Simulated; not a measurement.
C₁₂H₈F₆IP⁻ (relaxed from a model of dibenziodolium hexafluorophosphate, whose bonding it doesn't keep). Charge -1, multiplicity 2. Geometry PBE-D4/def2-SVP.

```xyz
28

F    -1.1888   -0.0499    3.0648
P    -1.8499    0.8318    1.7831
F    -2.8775   -0.4609    1.4141
F     1.2805   -1.2795    1.6281
F    -2.9927    1.5052    2.7432
F    -2.4527    1.6766    0.4048
F    -0.7933    2.1206    2.0955
C     2.6699    2.5425   -1.3009
C     1.3147    2.7436   -1.0013
C     0.4880    1.6548   -0.6939
C     0.9930    0.3341   -0.6814
C     2.3543    0.1593   -1.0124
C     3.1962    1.2426   -1.3117
I     3.1967   -1.8004   -1.1781
C     0.2690   -1.5835    0.7945
C    -0.5625   -2.6586    1.1038
C    -1.6254   -2.9680    0.2427
C    -1.8435   -2.2006   -0.9098
C    -1.0002   -1.1216   -1.2020
C     0.0782   -0.7928   -0.3566
H     3.3289    3.3956   -1.5293
H     0.8920    3.7598   -0.9869
H    -0.5680    1.8094   -0.4220
H     4.2532    1.0675   -1.5582
H    -0.3907   -3.2034    2.0425
H    -2.3021   -3.7998    0.4919
H    -2.6918   -2.4268   -1.5730
H    -1.1754   -0.4977   -2.0911
```

In the def2 sets I takes a core potential; there is no spin–orbit coupling. Single mean-field runs in def2-TZVP are fitted with def2-universal-jkfit. At PBE-D4/def2-TZVP the highest occupied level of the relaxed charge -1 doublet lies above zero (up to 0.03 eV). By energy differences its removal costs 1.28 eV (each at its own geometry, to the charge 0 singlet, at PBE-D4/def2-TZVP); self-interaction error and the lack of diffuse functions both raise the level. In the doublet geometry the species has come apart into loosely held pieces.

**Question.** Estimate the α-spin orbital energies around the gap (eV) with PBE-D4/def2-TZVP, PBE0-D4/def2-TZVP.

**Answer.** 
```
orbital  PBE-D4/def2-TZVP  PBE0-D4/def2-TZVP
 HOMO−5             -3.71              -5.06
 HOMO−4             -3.69              -4.83
 HOMO−3             -3.28              -4.33
 HOMO−2             -3.13              -4.18
 HOMO−1             -2.89              -3.95
   HOMO              0.03              -1.31
   LUMO              0.75               1.61
 LUMO+1              1.08               1.87
 LUMO+2              1.29               2.12
 LUMO+3              1.80               2.66
 LUMO+4              2.02               2.91
 LUMO+5              3.27               4.04
 β HOMO             -2.87              -3.91
 β LUMO              0.76               1.61
```

Wall times with 28 atoms in the input: PBE-D4/def2-TZVP single point, 11 s; PBE0-D4/def2-TZVP single point, 14 s. They ran on one NVIDIA H100 GPU, with 2 threads of AMD EPYC 7R13. Launch command: `dft run in.yaml --threads 2 --pin off --events-out ev --progress --plain --max-ram 32768MiB --backend cuda --devices 0, --max-vram 18GiB`. The times give a sense of scale, and aren't a controlled comparison. The hosts and some GPUs were shared with other jobs. The program was a development build.
